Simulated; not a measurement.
Reaction (ligand exchange at a Ge–C bond): `C#C[CH](O)[GeH3]` + `CCN[SiH2]Cl` → `CC[N]([GeH3])[SiH2]Cl` + `C#CCO`

Program: an electronic-structure code. Geometries: PBE0-D4/def2-TZVP. ΔE: electronic, gas phase. CCSD(T)/CBS is the MP2 limit (def2-TZVPP, def2-QZVPP) plus CCSD(T) − MP2 in def2-TZVPP, frozen cores. This one scheme is used for every species. DFT in def2-TZVPP. B3LYP here is the variant with VWN-RPA as its local correlation; programs differ in this. For Ge outer-core shells are correlated without core-valence functions, which leaves a few kJ/mol of doubt a bond. Scalar relativity is left out up to krypton. Each species was taken in one conformer, which may not be the lowest.

`C#C[CH](O)[GeH3]`:

Cartesian coordinates in Å:
```
C -0.808 -0.907 2.079
C -0.743 -0.591 0.921
C -0.607 -0.153 -0.451
O -1.409 0.975 -0.766
Ge 1.316 0.218 -0.852
H -0.880 -1.199 3.100
H -0.931 -0.950 -1.126
H -1.302 1.620 -0.061
H 1.732 1.425 0.005
H 2.186 -1.001 -0.507
H 1.447 0.563 -2.343
```

`CCN[SiH2]Cl`:

Cartesian coordinates in Å:
```
C 0.887 -0.461 1.449
C 1.013 0.160 0.069
N -0.189 0.839 -0.383
Si -1.373 0.138 -1.375
Cl -2.527 -1.334 -0.470
H 0.661 0.302 2.199
H 1.819 -0.951 1.742
H 0.084 -1.201 1.470
H 1.254 -0.615 -0.665
H 1.854 0.864 0.052
H -0.463 1.609 0.209
H -2.314 1.199 -1.793
H -0.706 -0.548 -2.503
```

`CC[N]([GeH3])[SiH2]Cl`:

```xyz
16

C    -1.390    1.218    0.636
C    -0.047    1.191   -0.072
N     0.506   -0.153   -0.257
Ge    1.197   -0.985    1.245
Si    0.262   -0.963   -1.731
Cl   -1.639   -1.763   -1.955
H    -1.750    2.245    0.732
H    -1.318    0.795    1.641
H    -2.133    0.640    0.083
H    -0.145    1.662   -1.057
H     0.677    1.801    0.482
H     1.975   -2.215    0.764
H     0.090   -1.410    2.227
H     2.113    0.045    1.929
H     1.198   -2.105   -1.817
H     0.405   -0.003   -2.851
```

`C#CCO`:

```xyz
8

C     0.263    0.455   -1.797
C    -0.051    0.060   -0.707
C    -0.415   -0.379    0.635
O     0.644   -0.287    1.561
H     0.541    0.793   -2.767
H    -1.292    0.193    0.968
H    -0.709   -1.431    0.609
H     1.019    0.596    1.498
```

```tsv
level	ΔE (kJ/mol)
B3LYP-D4	-28.6
ωB97X-V	-30.6
PBE0	-21.0
MP2/def2-TZVPP	-36.0
```

What does CCSD(T)/CBS give? (Best estimate.)

Computed: -32.4 kJ/mol. The listed levels differ from it by 3.8, 1.8, 11.4, -3.6 kJ/mol.

Largest T1 diagnostic among the species: 0.012.

From PBE to PBE0 (25 % exact exchange), in def2-TZVPP and without D4, ΔE moves by −5.4 kJ/mol. The D4 term adds −8.0 kJ/mol with B3LYP and −4.6 kJ/mol with PBE0; it sums over pairs of atoms, weighted by their polarisabilities, and B3LYP, whose exchange is more repulsive, gets the larger term.

CCSD(T)/CBS has its own doubt, a few kJ/mol and more with outer-core shells, so smaller differences from it don't rank the levels.

Wall-clock times of runs on species here (8 to 16 atoms): PBE0-D4/def2-TZVPP single point (4 runs), 1.2 to 3.4 s each on 3 to 4 threads, plus one NVIDIA H100 GPU for one of the runs; B3LYP-D4/def2-TZVPP single point (4 runs), 1.5 to 5.5 s each on 3 to 4 threads, plus one NVIDIA H100 GPU for one of the runs; CCSD(T)/def2-QZVPP single point, 6 s on one NVIDIA H100 GPU, with 2 threads; MP2/def2-QZVPP single point (3 runs), 3.7 to 30 s each on 3 to 4 threads, plus one NVIDIA H100 GPU for one of the runs; CCSD(T)/def2-TZVPP single point (4 runs), 7 s to 4.1 min each on 3 to 4 threads, plus one NVIDIA H100 GPU for one of the runs; PBE0-D4/def2-TZVP vibrational analysis (3 runs), 42 s to 3 min each on 3 to 4 threads, plus one NVIDIA H100 GPU for one of the runs. They ran on various AMD EPYC, Arm Neoverse and Intel Xeon processors (where recorded). Some hosts and some GPUs were shared, and the program was a development build.
